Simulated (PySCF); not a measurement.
B(F)3(MeCN) (C₂H₃BF₃N), SMILES CC#N.FB(F)F (of its parts, which are bonded in the computed structure), neutral, multiplicity 1.

Geometry optimised at PBE-D3(BJ)/def2-SVP. The structure was generated by enumeration; whether it is a known compound was not checked.

These are PBE-D3(BJ)/def2-SVP (PySCF) values and carry that method's errors.

Harmonic, unscaled wavenumbers; measured fundamentals usually lie a few per cent lower.

A small imaginary wavenumber (i) marks a very flat motion, where grid noise or a shallow saddle decides the sign.

Modes within 1.5 cm⁻¹ of each other (mostly degenerate sets) share a row, with their intensities summed.

Computed vibrational spectrum:
```tsv
mode	ν (cm⁻¹)	IR (km/mol)	moving atoms (share of kinetic energy)
1	8i	0.0	H 97 %
2–3	62	3.1	F 44 %, N 25 %, C 20 %, H 11 %
4	207	31.9	C 38 %, F 25 %, N 18 %, B 14 %
5–6	279	0.1	F 45 %, C 33 %, N 11 %, H 10 %
7–8	406	1.4	F 32 %, C 28 %, N 28 %, H 11 %
9–10	493	9.3	F 65 %, N 21 %
11	593	328.1	B 59 %, F 40 %
12	820	190.9	F 80 %, B 16 %
13	971	0.1	C 50 %, N 29 %, H 18 %
14–15	994	16.5	H 65 %, C 34 %
16–17	1286	620.8	B 77 %, F 23 %
18	1329	6.2	H 76 %, C 24 %
19–20	1379	32.2	H 97 %
21	2375	51.6	C 61 %, N 39 %
22	2989	1.6	H 97 %
23–24	3090	9.1	H 90 %, C 10 %
```
